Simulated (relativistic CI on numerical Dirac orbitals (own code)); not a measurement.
Judd-Ofelt analysis for Es⁵⁺

Calculated at this level of theory: Dirac-Coulomb-Breit CI, orbitals from a KLI potential per configuration, a model potential for QED, valence Slater integrals scaled by 0.7 (own radial code, finite nucleus).

Configuration 5f⁸ alone, in intermediate coupling. Take Ω₂ = 1.13, Ω₄ = 3.53, Ω₆ = 3.84 (10⁻²⁰ cm²) and refractive index n = 1.49 as given. A_ED = 64π⁴e²ν³ n(n² + 2)²/[27h(2J + 1)] Σ Ω_λ |U^λ|², in Gaussian units with ν in cm⁻¹, and A_MD is n³ times the free-ion magnetic-dipole rate; a dash marks a rate that is forbidden or under 2 % of the level's free-ion decay.

Emitting level ⁷F5 at 7759 cm⁻¹ (radiative decay alone: multiphonon quenching in a host is left out, and the level can lie too high or too low):

```csv
To,ν (cm⁻¹),U² squared,U⁴ squared,U⁶ squared,Free-ion A(M1) (s⁻¹)
⁷F6,7759,0.4286,0.4974,0.0335,17.9
⁵D4,3849,0.1945,0.0010,0.2195,1.53
```

Q: Give the rates, branching ratios and the radiative lifetime.

A: The rates are:

| To | λ (nm) | A_ED (s⁻¹) | A_MD (s⁻¹) | β (%) |
| --- | --- | --- | --- | --- |
| ⁷F6 | 1289 | 215 | 59.3 | 94.2 |
| ⁵D4 | 2598 | 11.8 | 5.06 | 5.8 |

τ_rad = 3.44e-03 s. Computed level positions enter as ν³, so measured ones would change the rates. For the strongest line (1289 nm) and an assumed effective width Δλ = 50 nm (300 cm⁻¹), the Füchtbauer-Ladenburg formula σ = λ⁴A/(8πcn²Δλ) gives a peak emission cross-section of 0.91 × 10⁻²⁰ cm². The line to ⁷F6 has a large U² element and is therefore hypersensitive to the surroundings through Ω₂.

Cost: the run behind this took 0.39 s of wall time on one thread (processor not recorded).
